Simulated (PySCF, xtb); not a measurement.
methyl(prop-1-en-2-yl)silane (C4H10Si), SMILES C=C(C)[SiH2]C. One conformer was computed; it need not be the lowest.

Harmonic wavenumbers (cm⁻¹) from xtb 6.7.1 with GFN2-xTB at its own minimum, in rising order: 29, 120, 140, 142, 256, 374, 384, 470, 579, 633, 669, 697, 757, 777, 826, 839, 909, 967, 1013, 1039, 1220, 1370, 1399, 1426, 1484, 1487, 1490, 1494, 1685, 2189, 2224, 3000, 3012, 3018, 3034, 3035, 3043, 3059, 3107.

What does PBE-D3(BJ)/def2-SVP (PySCF 2.14.0) give at its own minimum? (An estimate is asked for; the answer gives what the named calculation found.)

54, 143, 156, 171, 249, 351, 391, 482, 591, 644, 672, 692, 743, 855, 871, 907, 911, 935, 970, 1012, 1190, 1213, 1332, 1369, 1384, 1385, 1399, 1411, 1636, 2132, 2154, 2949, 2977, 3022, 3038, 3048, 3076, 3080, 3139. Paired by order, the mean absolute difference is 39 cm⁻¹ and the zero-point energies are 76.3 and 75.4 kcal/mol.
